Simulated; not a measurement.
Initial-state core-level shifts of neutral dubnium when its valence configuration changes from [Rn] 5f14 6d3 7s2. Calculated with a radial shooting solver on a logarithmic mesh with Libxc functionals: Dirac Kohn-Sham, PBE, spin-unpolarised, spherical densities, finite nucleus; open shells fill j = l - 1/2 first; Fermi nuclear charge, rms radius 5.96 fm (estimated from 0.836 A^(1/3) + 0.57 fm). Shifts are changes of the shell-averaged eigenvalues in eV (positive: less bound); the change of the density at the nucleus, which sets a Mossbauer isomer shift, is in e/bohr^3, on a base of 1.878e+07.

| valence | 2p | 4s | 5p | 5d | density at nucleus |
|---|---|---|---|---|---|
| 5f14 6d2 7s2 7p1 | -2.595 | -2.574 | -2.585 | -2.600 | +199 |
| 5f14 6d2 7s1 7p2 | -3.747 | -3.730 | -3.740 | -3.753 | -328 |
| 5f14 6d4 7s1 | +1.100 | +1.082 | +1.096 | +1.112 | -607 |
| 5f12 6d2 7s1 7p4 | -25.080 | -25.965 | -24.932 | -24.169 | +902 |
| 5f14 6d1 7s2 7p2 | -5.391 | -5.335 | -5.354 | -5.387 | +436 |
| 5f13.5 6d3 7s2 7p0.5 | -4.455 | -4.686 | -4.482 | -4.311 | +328 |
| 5f14 6d3 7s1 7p1 | -1.187 | -1.193 | -1.191 | -1.189 | -486 |
| 5f13 6d2 7s2 7p2 | -12.035 | -12.465 | -12.026 | -11.683 | +935 |
| 5f14 6d2.5 7s2 7p0.5 | -1.267 | -1.258 | -1.264 | -1.271 | +95 |

Run times: 10 timed runs behind this took 0.17 to 0.22 s of wall time each (median 0.21 s), on one thread (processor not recorded).
